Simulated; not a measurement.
Problem. Coulomb parameter of the 5d shell of the gold ion Au+ in the model configuration [Xe] 4f14 5d8 6p2, as a second difference U = [E(n + 0.5) + E(n - 0.5) - 2 E(n)] / (0.5)^2 with all orbitals relaxed. "Bare": the charge of the atom changes with n. "Screened": the 6p shell takes up the change at fixed total charge, which measures U(5d,5d) + U(6p,6p) - 2 U(5d,6p). Calculated with a radial shooting solver on a logarithmic mesh with Libxc functionals: Dirac Kohn-Sham, PBE, spin-unpolarised, spherical densities, point nucleus; open shells are shared between the two j in proportion to 2j + 1. Estimate both.

Solution. U(bare) = 11.599 eV, U(screened by 6p) = 2.563 eV.

Cost: 5 timed runs behind this took 0.17 to 0.18 s of wall time each (median 0.18 s), on one thread (processor not recorded).
